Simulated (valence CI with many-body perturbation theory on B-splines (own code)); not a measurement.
## Energy levels of Hs75+

Calculated by configuration interaction combined with many-body perturbation theory (CI+MBPT): five valence electrons over a frozen Dirac-Fock core [Ar] 3d10, radial functions for each j: 9 s, 9 p, 8 d, 6 f, 3 g, 1 h, with the one-electron correlation potential Σ1 (screened to all orders), the two-electron term Σ2, the three-electron term Σ3, Breit, model QED; selected single and double excitations, second order for the rest (own B-spline code, finite nucleus).

No measured spectrum was set against this ion. As an estimate, large intervals hold to a few tenths of a per cent, small ones and those within an open d or f shell to about a per cent. Among the levels kept, up to 560 cm⁻¹ of a level comes from second order outside the variational space, and about a tenth of that is noise between levels of different J, which matters for small intervals.

Levels 46 to 62 of 62, with energies above the lowest level, (4s^2 4p1/2^2 4p3/2) J=3/2. "Leading %" is the weight of the configuration and term that name the level; weights of strongly mixed levels are sums over their largest components and can fall short. In the jj column 3d3/2^4 stands for four electrons in 3d with j = 3/2. Lifetimes count E1, E2, E3, M1 and M2 decay at the calculated energies, and are blank where another channel may lead or the interval is too uncertain; long ones can be off by a factor of two.

| No. | Configuration | Term | J | E (eV) | Leading % | Second component | Lifetime | Leading jj |
| --- | --- | --- | --- | --- | --- | --- | --- | --- |
| 46 | 4s2.4p.4d2 | 2D° | 5/2 | 1471.3 | 21 | 18 % 4s2.4p.4d2 4F° | 455 fs | 4s^2 4p1/2 4d3/2 4d5/2 (87 %) |
| 47 | 4s2.4p.4d2 | 2H° | 9/2 | 1472.0 | 44 | 23 % 4s2.4p.4d2 2G° | 2.27 ps | 4s^2 4p1/2 4d3/2 4d5/2 (76 %) |
| 48 | 4s2.4p.4d2 | 4D° | 3/2 | 1476.7 | 40 | 18 % 4s2.4p.4d2 2D° | 438 fs | 4s^2 4p1/2 4d3/2 4d5/2 (94 %) |
| 49 | 4s2.4p.4d2 | 4P° | 1/2 | 1479.4 | 49 | 28 % 4s2.4p.4d2 4D° | 457 fs | 4s^2 4p1/2 4d3/2 4d5/2 (99 %) |
| 50 | 4s2.4p2.4f | 4G° | 5/2 | 1494.8 | 39 | 24 % 4s2.4p2.4f 2D° | 413 fs | 4s^2 4p1/2 4p3/2 4f5/2 (84 %) |
| 51 | 4s2.4p2.4f | 2G° | 7/2 | 1494.8 | 44 | 38 % 4s2.4p2.4f 4G° | 309 fs | 4s^2 4p1/2 4p3/2 4f5/2 (84 %) |
| 52 | 4s2.4p2.4f | 2G° | 7/2 | 1496.5 | 19 | 16 % 4s2.4p.4d2 2F° | 49.7 fs | 4s^2 4p1/2 4p3/2 4f5/2 (52 %) |
| 53 | 4s2.4p2.4f | 4F° | 3/2 | 1497.3 | 68 | 14 % 4s2.4p2.4f 2D° | 543 fs | 4s^2 4p1/2 4p3/2 4f5/2 (96 %) |
| 54 | 4s2.4p2.4f | 2F° | 5/2 | 1499.2 | 34 | 9 % 4s2.4p2.4f 4F° | 57.0 fs | 4s^2 4p1/2 4p3/2 4f5/2 (58 %) |
| 55 | 4s2.4p2.4f | 2D° | 3/2 | 1508.2 | 40 | 16 % 4s2.4p2.4f 4D° | 124 fs | 4s^2 4p1/2 4p3/2 4f5/2 (72 %) |
| 56 | 4s2.4p2.4f | 2H° | 9/2 | 1512.0 | 40 | 19 % 4s2.4p2.4f 4G° | 327 fs | 4s^2 4p1/2 4p3/2 4f5/2 (73 %) |
| 57 | 4s2.4p2.4f | 2F° | 5/2 | 1514.5 | 23 | 11 % 4s2.4p.4d2 4F° | 40.9 fs | 4s^2 4p1/2 4d3/2 4d5/2 (50 %) |
| 58 | 4s2.4p.4d2 | 2P° | 3/2 | 1515.0 | 22 | 14 % 4s2.4p.4d2 4D° | 29.2 fs | 4s^2 4p1/2 4d3/2 4d5/2 (77 %) |
| 59 | 4s2.4p2.4f | 2P° | 1/2 | 1515.9 | 64 | 35 % 4s2.4p2.4f 4D° | 734 fs | 4s^2 4p1/2 4p3/2 4f5/2 (99 %) |
| 60 | 4s.4p2.4d2 | 4F | 3/2 | 1520.1 | 44 | 23 % 4s.4p2.4d2 6G | 3.97 ps | 4s 4p1/2^2 4d3/2^2 (99 %) |
| 61 | 4s2.4p.4d2 | 2F° | 7/2 | 1524.2 | 18 | 16 % 4s2.4p2.4f 4D° | 53.9 fs | 4s^2 4p1/2 4d3/2 4d5/2 (42 %) |
| 62 | 4s.4p2.4d2 | 4F | 5/2 | 1529.6 | 22 | 10 % 4s.4p2.4d2 2F | 3.51 ps | 4s 4p1/2^2 4d3/2^2 (99 %) |

Where two levels of one J and parity lie close, their mixing, g and order are uncertain.

Timing: the run behind this took 4.3 min on one thread of Arm Neoverse V1. The host was shared with other jobs.
